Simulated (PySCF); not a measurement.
Bonds broken one at a time in the series cyclopropyl-X. All species are isolated molecules in the gas phase. One relaxed conformer stands for each flexible species; it need not be the lowest. Strings in code marks are SMILES.

The four lowest singlet excitations (Tamm–Dancoff). Computed with PySCF 2.14.0 with PBE-D3(BJ)/def2-TZVP // TPSSh-D3(BJ)/def2-TZVP. Excitations are Tamm–Dancoff values on a coarser integration grid. The basis has no diffuse functions, so Rydberg states are missing or too high.

```tsv
state	energy (eV)	wavelength (nm)	oscillator strength
S1	7.53	165	0.002
S2	7.84	158	0.023
S3	7.97	156	0.012
S4	8.28	150	0.004
```

Question: Identify which member gives these states.
A) `SC1CC1` (H–S–C–C torsion 143°)
B) `CCC1CC1` (C–C–C–C torsion 155°)
C) `FC1CC1`
D) `[GeH3][CH]1CC1`

Answer: C, `FC1CC1`
